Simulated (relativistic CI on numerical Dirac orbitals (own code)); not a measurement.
# One change at a time: Lv⁹⁰⁺

Base calculation: Dirac-Coulomb-Breit CI, KLI orbitals optimised for each configuration, model QED (radiative potential, 1s self-energy scaled to tabulated hydrogen-like ionisation energies up to Z = 110 and extrapolated), unscaled Slater integrals.

CI space (outside the closed core [Ne]): 3s²3p⁶3d⁸, 3s²3p⁵3d⁹, 3s²3p⁴3d¹⁰, 3s3p⁶3d⁹, 3p⁶3d¹⁰, 3s²3p⁶3d⁷4s, 3s3p⁵3d¹⁰, 3s²3p⁶3d⁷4p, 3s²3p⁶3d⁷4d, 3s²3p⁴3d⁹4s, 3s²3p⁵3d⁸4s, 3s²3p⁶3d⁶4s², 3s²3p⁶3d⁷4f, 3s²3p⁴3d⁹4p, 3s²3p⁶3d⁶4s4p, 3s²3p⁵3d⁸4p. Levels of other configurations are missing.

Variants: (1) P86 correlation estimate; (2) configuration mixing switched off; (3) QED terms removed. Shifts of the energy above 3s²3p⁶3d⁸ ³F4, in eV, for the lowest level and the first level of each name with at least 55 % of one term (blank where a level changes its place among those of its configuration and J or its character, or is not in the variant):

```csv
Level,Base,Δ(1),Δ(2),Δ(3)
3s²3p⁶3d⁸ ³F4,0.00,0.00,0.00,0.00
3s²3p⁶3d⁸ ¹S0,57.43,0.00,+2.11,+0.01
3s²3p⁶3d⁸ ³F3,562.30,0.00,-0.28,-1.01
3s²3p⁶3d⁸ ¹G4,585.47,0.00,-0.25,-1.01
3s²3p⁶3d⁸ ³P1,591.94,0.00,+0.13,-1.01
3s²3p⁶3d⁸ ³F2,1137.48,0.00,-0.25,-2.02
3s²3p⁶3d⁸ ³P0,1183.30,0.00,+0.95,-2.01
3s²3p⁵3d⁹ ³F°4,1234.67,+0.38,+0.04,+6.00
3s²3p⁵3d⁹ ³D°3,1281.95,+0.38,+0.79,+6.01
3s²3p⁵3d⁹ ¹P°1,1303.07,+0.38,+1.38,+6.02
3s²3p⁵3d⁹ ³P°0,1839.88,+0.38,+0.63,+5.01
3s²3p⁴3d¹⁰ ³P2,2529.62,+0.73,-1.36,+11.83
3s²3p⁴3d¹⁰ ¹S0,2567.88,+0.73,-2.96,+11.82
3s²3p⁶3d⁷4s ⁵F4,4860.29,+1.42,-0.49,-10.90
```

At this charge energies of transitions that change n are usually good to better than 1 %, and those within a shell (Δn = 0) to a few per cent.

Ionisation energy from the two ground configurations alone: base 13838.8 eV.

LS names give the leading component of a level, which can be under half, so a name can repeat, a term be missing and a line seem to break the LS rules.

Timing: 4 timed runs behind this needed 1.1 to 1.7 s of wall time each, on one thread (processor not recorded).
